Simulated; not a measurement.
Someone proposes this structure and relaxes it. Si(Me)3(Vi) (intended: SMILES C=C[Si](C)(C)C), positions of C1 and Si3 exchanged; pre-relaxed with GFN2-xTB. The geometry shown is the pre-relaxed one.

```xyz
18

C     -0.1649    -0.2149     0.2277
C      0.0288     1.2525    -0.0758
Si     0.9622     2.0035    -1.3543
C     -1.6645    -0.5419     0.1776
C      0.3600    -0.5070     1.6411
C      0.5714    -1.1074    -0.7694
H      1.0298     3.4536    -1.4862
H      1.7448     1.3434    -2.3915
H     -0.4940     1.9044     0.6155
H     -1.8382    -1.5892     0.4183
H     -2.0589    -0.3440    -0.8168
H     -2.2123     0.0698     0.8906
H     -0.1590     0.1056     2.3748
H      0.2094    -1.5538     1.8989
H      1.4231    -0.2841     1.7002
H      0.2100    -0.9273    -1.7791
H      1.6397    -0.9064    -0.7423
H      0.4125    -2.1569    -0.5289
```
Charge 0, spin multiplicity 1.

**Question.** Where does a relaxation with PBE0/def2-SVP, restricted as run take it?

**Answer.** After 7 energy evaluations the energy has fallen by 1.97 kcal/mol and it keeps the bonding that the shown geometry already has, SMILES CC(C)(C)C=[SiH2], which is not the intended one. The end point (Cs): minimum.

Final geometry:
```xyz
18

C     -0.1554    -0.2235     0.2181
C      0.0510     1.2390    -0.0972
Si     0.9437     2.0217    -1.3395
C     -1.6612    -0.5305     0.1682
C      0.3635    -0.4989     1.6391
C      0.5775    -1.1302    -0.7714
H      0.9721     3.5047    -1.4108
H      1.7258     1.3332    -2.3978
H     -0.4614     1.9268     0.5911
H     -1.8535    -1.5832     0.4336
H     -2.0660    -0.3485    -0.8390
H     -2.2193     0.1032     0.8755
H     -0.1491     0.1358     2.3790
H      0.1916    -1.5512     1.9197
H      1.4427    -0.2942     1.7095
H      0.2202    -0.9680    -1.8012
H      1.6637    -0.9456    -0.7526
H      0.4143    -2.1909    -0.5239
```

Another start of this set ends 40.8 kcal/mol lower at this level (the intended structure, SMILES C=C[Si](C)(C)C; Cs). Bonds are judged by distance (1.2 times the sum of covalent radii, 1.32 for bridging hydrogen, 1.5 where pieces are held stiffly; atoms across a flat four-ring of two O, N, S or halogen bridges, and doubly bridged s-block atoms, are not joined).
